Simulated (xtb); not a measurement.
H3BN, charge +3, singlet, geometry from GFN2-xTB of the parent state (the cation HB=NH2+, charge +1), not relaxed for the new charge. The singlet is set by hand and needn't be the ground state: its frontier levels lie only 0.2 eV apart and are fractionally occupied (1.96 and 0.04 electrons).

xtb was given this input:
```
$ xtb mol.xyz --gfn 2 --chrg 3 --uhf 0 --json

# file mol.xyz
5

B      0.72191147    -0.07271956     0.28604142
N     -0.47574358     0.04792259    -0.18850285
H      1.78645177    -0.17995280     0.70784191
H     -0.95409398     0.93158201    -0.39777808
H     -1.11171008    -0.72348951    -0.42075099
```

What does this run give for the total energy, partial charges in atom order?


```
Property                                                            Result
-----------------------------  -------------------------------------------
total energy                                                  -3.061424 Ha
partial charges in atom order  B1 0.64, N2 0.28, H3 0.86, H4 0.61, H5 0.61
```
